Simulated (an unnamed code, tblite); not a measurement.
Removing and adding an electron: Cu(THT)F (C₄H₈CuFS). The state is a singlet with charge 0. Geometry: PBE-D4/def2-SVP. The unnamed code, gas phase; energy differences of separate SCF runs; the oxidised species was run as a doublet alone; the reduced species was run as a doublet alone.

```xyz
15

Cu   -1.3260   -1.3663   -1.8807
S     0.6373   -0.7592   -1.2508
C     0.6260   -1.1940    0.5802
C     0.4951    0.1292    1.3464
C    -0.2774    1.1154    0.4606
C     0.3890    1.0559   -0.9094
H     1.5618   -1.7410    0.8046
H    -0.2332   -1.8708    0.7410
H    -0.0037   -0.0354    2.3233
H     1.5047    0.5397    1.5604
H    -1.3394    0.8016    0.3661
H    -0.2617    2.1460    0.8720
H    -0.2159    1.4721   -1.7362
H     1.3891    1.5363   -0.9103
F    -2.9457   -1.8293   -2.3674
```

The xTB rows come from tblite. HOMO above LUMO, or a gap near zero within one spin, warns that the state may not be the lowest or that an electron is smeared out.

```csv
level,−HOMO (eV),vertical IE (eV),−LUMO (eV),vertical EA (eV),HOMO–LUMO gap (eV),IE − EA (eV),remarks
GFN1-xTB,10.28,13.30,7.21,4.15,3.07,9.15,–
GFN2-xTB,9.15,12.96,6.91,4.10,2.24,8.86,–
PBE-D4/def2-TZVP,5.18,8.59,1.63,–,3.55,–,–
PBE-D4/def2-TZVPD,5.24,–,1.76,-0.21,3.49,–,"HOMO above zero (-1 doublet), gap within one spin near zero (-1 doublet)"
PBE0-D4/def2-TZVP,6.57,8.60,0.69,–,5.87,–,–
PBE0-D4/def2-TZVPD,6.60,–,0.89,-0.36,5.71,–,HOMO above zero (-1 doublet)
```

   A HOMO above zero means that the electron is unbound at that level or that self-interaction error raises the level; the energy of removing that electron tells which. Raw xTB energy differences between charge states are shifted by several eV; the methods need an empirical correction for them. A negative affinity means that the extra electron isn't bound; its size then hangs on the basis.

Wall times with 15 atoms in the input: PBE-D4/def2-TZVP single point in the unnamed code (2 runs), 4.9 to 13 s each on 4 threads; PBE-D4/def2-TZVPD single point in the unnamed code (2 runs), 8 to 36 s each on 4 threads; PBE0-D4/def2-TZVPD single point in the unnamed code (2 runs), 13 to 65 s each on 4 threads; PBE0-D4/def2-TZVP single point in the unnamed code (2 runs), 9 s to 1.9 min each on 4 threads. They ran on Arm Neoverse V1. The hosts were shared, and the unnamed code was a development build.
